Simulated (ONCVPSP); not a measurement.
**Rh (Z = 45): ONCV pseudisation with PBE, scalar-relativistic reference atom.**

ONCVPSP 4.0.1 input, shortened (lines: element, Z, core and valence counts, functional; n l f; lmax; l rc ep ncon nbas qcut; lloc lpopt rc5 dvloc0; l nproj debl; icmod fcfact rcfact), PBE, scalar-relativistic:

```
  Rh 45.00    8    2        4      upf
    1    0    2.00
    2    0    2.00
    2    1    6.00
    3    0    2.00
    3    1    6.00
    3    2   10.00
    4    0    2.00
    4    1    6.00
    4    2    7.00
    5    0    2.00
    2
    0    2.40    0.00    3    6    2.30
    1    2.60    0.27    4    8    2.80
    2    1.70    0.00    3    8    9.10
    4    5    1.50    0.00
    0    2    2.60
    1    1    3.60
    2    1    0.40
    2    0.50    0.70
```

In the p channel the program set the typed energies aside and used 0.050 Ha.

All-electron outer shells of the reference configuration (PBE, scalar-relativistic, ld1.x):

```json
{"shell": "4p", "level (eV)": "-53.87", "outermost node (bohr)": "0.47", "outermost maximum (bohr)": "0.94"}
{"shell": "4d", "level (eV)": "-8.68", "outermost node (bohr)": "0.46", "outermost maximum (bohr)": "1.13"}
{"shell": "5s", "level (eV)": "-5.32", "outermost node (bohr)": "1.18", "outermost maximum (bohr)": "2.54"}
```

Question: Estimate the cutoffs (Ha) at which the residual kinetic energy of the hardest occupied pseudo-wave falls to 1 and 0.1 mHa per electron.

Answer: 26 Ha and 31 Ha.

Question: Does the potential have ghost states?

Answer: Ghosts flagged at negative energy: s at -7.1 eV, p at -11.3 eV; no localised positive-energy state flagged. A true bound ghost makes a file unfit for plane-wave use.

Question: Which valence shell sets the plane-wave cutoff?

Answer: 4d: 26 Ha for 1 mHa per electron, against 6 Ha for 5s.

Its largest configuration-test error is -18 meV (4d7 5s0). 3 of 4 tests not solved or not reliable.

Run time: the ONCVPSP run behind this took 3.4 s of wall time on one thread (processor not recorded).
